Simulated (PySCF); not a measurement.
How methods differ on the ionisation energy of Fr⁷⁰⁺

Fr⁷⁰⁺ [Ne] 3s2 3p5 (2P) → Fr⁷¹⁺ [Ne] 3s2 3p4 (3P), as a difference of total energies. All numbers are calculated (PySCF 2.14, scalar relativity by spin-free X2C-1e, in an even-tempered Gaussian basis (17 s from 22 bohr⁻², ratio 2.5; 13 p from 29 bohr⁻², ratio 2.5; 4 d from 110 bohr⁻², ratio 2.7; 4 f from 170 bohr⁻², ratio 2.7)). Correlated levels: outer shells: 1s2 frozen; virtual orbitals above 40 to 60 times the deepest correlated orbital energy dropped. The calculations carry no spin-orbit coupling.

```csv
method,ionisation energy (eV)
UHF,8876.2
MP2 (outer shells),8877.6
SCS-MP2 (outer shells),8877.5
CCSD (outer shells),8877.6
CCSD(T) (outer shells),8877.6
```

Spin-orbit coupling is strong in these open shells (close to jj coupling). The scalar numbers leave it out and a first-order estimate fails, so it can dominate the gap to the real levels.

Breit and QED terms and the two-electron picture change are absent.

For comparison: 8640 ± 60 eV (theoretical estimate listed by NIST; NIST Atomic Spectra Database, ionization energies).
